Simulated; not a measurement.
C7H9Cl3Ti⁻, that is Ti(1,3-C5H3Me2)Cl3 with one electron more. The state is a doublet with charge -1. Geometry r2SCAN-D4/def2-SVP, that of the neutral singlet; atoms count from 1.

```xyz
20

Ti    0.806   -0.650    1.061
C    -0.231    2.535    0.860
C    -0.065    1.288    0.053
C    -1.026    0.250   -0.105
C    -0.473   -0.786   -0.910
C    -1.138   -2.070   -1.283
C     0.844   -0.371   -1.269
C     1.093    0.895   -0.682
H     0.742    2.913    1.206
H    -0.710    3.324    0.255
H    -0.866    2.356    1.740
H    -2.008    0.223    0.368
H    -1.730   -1.942   -2.206
H    -0.395   -2.862   -1.461
H    -1.822   -2.409   -0.490
H     1.557   -0.964   -1.842
H     2.031    1.448   -0.723
Cl    2.374    0.515    2.125
Cl    1.737   -2.632    0.675
Cl   -0.718   -1.062    2.628
```

Q: Estimate the Mulliken populations from the PBE0/def2-TZVP orbitals of the program.

A: 
```
atom  charge (e)  spin (α − β)  d electrons
 Ti1        0.69          0.97         2.62
  C2       -0.43          0.00            –
  C3        0.12          0.01            –
  C4       -0.30         -0.03            –
  C5        0.12          0.01            –
  C6       -0.43          0.00            –
  C7       -0.18         -0.01            –
  C8       -0.17         -0.01            –
  H9        0.13          0.00            –
 H10        0.10          0.00            –
 H11        0.13          0.00            –
 H12        0.11          0.00            –
 H13        0.10          0.00            –
 H14        0.13          0.00            –
 H15        0.13          0.00            –
 H16        0.11          0.00            –
 H17        0.11          0.00            –
Cl18       -0.49          0.01            –
Cl19       -0.49          0.01            –
Cl20       -0.51          0.02            –
```
Mulliken values depend strongly on the basis.

Q: Where does the spin sit?

A: Summed by element: Ti 0.97, C -0.03, H 0.01, Cl 0.04, of 1 unpaired in all. Largest on single atoms: Ti1 0.97, C4 -0.03, Cl20 0.02.

Q: And the Mayer bond orders between heavy atoms (over 0.3)?

A: Ti1–Cl18 0.91 (2.22 Å); Ti1–Cl19 0.91 (2.22 Å); Ti1–Cl20 0.88 (2.22 Å); C2–C3 0.91 (1.49 Å); C3–C4 1.29 (1.42 Å); C3–C8 1.27 (1.43 Å); C4–C5 1.29 (1.42 Å); C5–C6 0.91 (1.49 Å); C5–C7 1.27 (1.43 Å); C7–C8 1.35 (1.42 Å).
